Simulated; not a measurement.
Po45+, configuration [Kr] 4d3.

Method: scalar-relativistic Kohn-Sham, RPBE, spin-polarised, spherical densities, finite nucleus; open shells are filled with parallel spins first (spin-orbit coupling, left out, can overturn this in heavy ions); Fermi nuclear charge, rms radius 5.5628 fm; computed with a radial shooting solver on a logarithmic mesh with Libxc functionals.

Energy parts (eV):
total: -566593.38
kinetic: 649523.51
electron-nucleus: -1327122.35
Hartree: 119581.60
exchange-correlation: -8576.14

Orbitals (lengths in bohr, moments of r in powers of bohr; r(max) is where P^2 peaks; r(90%) holds 90 % of the orbital's charge):
orbital  occ.  eigenvalue (eV)  <1/r>      <r^2>  r(90%)    r(max)
1s up       1        -95399.15  105.2  0.0003356  0.0285  0.009480
1s down     1        -95399.10  105.2  0.0003356  0.0285  0.009480
2s up       1        -19013.35  24.74   0.005069   0.102   0.05525
2s down     1        -19009.23  24.74   0.005069   0.102   0.05524
2p up       3        -16546.04  21.55   0.004353  0.0974   0.04622
2p down     3        -16542.63  21.55   0.004352  0.0974   0.04621
3s up       1        -6205.769  9.271    0.03188   0.245    0.1551
3s down     1        -6203.816  9.273    0.03186   0.244    0.1551
3p up       3        -5499.566  8.357    0.03298   0.252    0.1554
3p down     3        -5497.346  8.359    0.03294   0.252    0.1554
3d up       5        -4818.519  7.823    0.02707   0.235    0.1264
3d down     5        -4815.087  7.823    0.02705   0.235    0.1265
4s up       1        -2830.334  4.422     0.1286   0.478    0.3320
4s down     1        -2819.552  4.421     0.1287   0.479    0.3319
4p up       3        -2571.043  4.065     0.1395   0.501    0.3450
4p down     3        -2560.462  4.061     0.1397   0.501    0.3450
4d up       3        -2301.840  3.800     0.1393   0.507    0.3391
4d down     0        -2291.253  3.798     0.1396   0.508    0.3391

The highest occupied level is 4d up at -2301.8 eV. For comparison, the ionisation energy in NIST's Atomic Spectra Database is 2345 eV (theoretical). In exact Kohn-Sham theory the highest level is minus the ionisation energy; the functional's error, spin-orbit coupling or QED terms that a run lacks, the filling of open shells and the uncertainty of a tabulated value can all part the two. The spin density at the nucleus is -54.20 e/bohr^3 (1s -4.90, 2s -54.60, 3s -7.77, 4s 13.08). Summed over all electrons, <r^2> = 2.082 bohr^2, which gives a Langevin (diamagnetic) susceptibility term of -1.65 x 10^-6 cm^3/mol. The electron density at the nucleus is 3.493e+06 e/bohr^3 (large components only). Spin moment in Bohr magnetons: 3.

Run time: the run behind this took 0.23 s of wall time on one thread (processor not recorded).
